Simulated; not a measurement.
## Cost against result

Saddle point of C₂H₇InO, singlet (C₂H₇InO ([CH3][In]([CH3])[OH]) → C₂H₅In ([CH2][In][CH3]) + H₂O; bonds formed: O2–H4; bonds broken: In1–O2, C3–H4), PBE0-D4/def2-TZVP structure:

```xyz
11
angstrom
In -0.2094 0.2148 0.5382
O 0.8296 -0.1103 -1.5504
C 0.5495 2.0212 -0.1039
H 0.9465 0.9391 -1.2716
C -0.8217 -1.7448 1.0898
H 0.6223 -0.2566 -2.4772
H -0.2800 2.6747 -0.4015
H 1.1425 2.5304 0.6608
H -1.1898 -1.7723 2.1150
H 0.0257 -2.4240 0.9854
H -1.6152 -2.0724 0.4154
```

Barriers are electronic and count from the start structure reached by relaxing down the imaginary mode.

Computed with an electronic-structure code (basis: as named in each row); correlated methods freeze the cores. Filled d shells of the heavier atoms are correlated. Core potentials replace the inner electrons of the atoms past krypton. The def2 sets are not built for correlating such inner shells, so the correlated values are less sure here. B3LYP uses VWN-RPA correlation. Extrapolation: Hartree–Fock as exp(−7.88 √X), correlation as X^−2.97.

Times are rough, for one single point on 8 threads of a shared host (Arm Neoverse N1).

The estimate by CCSD(T) at an estimated basis limit (MP2 extrapolated from triple and quadruple zeta, plus CCSD(T) − MP2 in triple zeta) is 225.6 kJ/mol.

```tsv
method	basis	time (s)	barrier (kJ/mol)	method less estimate
SPW92	def2-SVP	under 1	174.5	-51.1
PBE-D4	def2-SVP	under 1	190.1	-35.5
PBE0-D4	def2-SVP	under 1	209.7	-15.9
SPW92	def2-TZVPP	1	179.1	-46.5
PBE-D4	def2-TZVPP	2	194.9	-30.7
BLYP-D4	def2-TZVPP	2	200.0	-25.6
B3LYP-D4	def2-TZVPP	2	215.4	-10.2
BHLYP-D4	def2-TZVPP	2	238.2	12.6
PBE0-D4	def2-TZVPP	2	214.4	-11.2
CAM-B3LYP-D4	def2-TZVPP	3	229.0	3.4
wB97M-V	def2-SVP	4	222.5	-3.1
r2SCAN-D4	def2-TZVPP	4	210.3	-15.3
r2SCAN0-D4	def2-TZVPP	4	222.3	-3.3
PBE-QIDH	def2-TZVPP	5	227.7	2.1
B2PLYP	def2-TZVPP	6	221.2	-4.4
CCSD(T)	def2-SVP	6	233.9	8.3
RPA on PBE	def2-TZVPP	6	222.3	-3.3
wB97X-V	def2-TZVPP	6	237.5	11.9
wB97M-V	def2-TZVPP	7	228.0	2.4
B97M-V	def2-TZVPP	8	219.0	-6.6
MP2	def2-QZVPP	16	219.8	-5.8
CCSD(T)	def2-TZVPP	140	225.3	-0.3
```

All methods are single points on the PBE0-D4 structures.

No T1 diagnostic of these runs exceeds 0.016. The restricted Hartree–Fock reference is unstable towards an unrestricted one at one or more of these structures.

Labels in which every atom is bracketed show which atoms are joined, not bond orders.
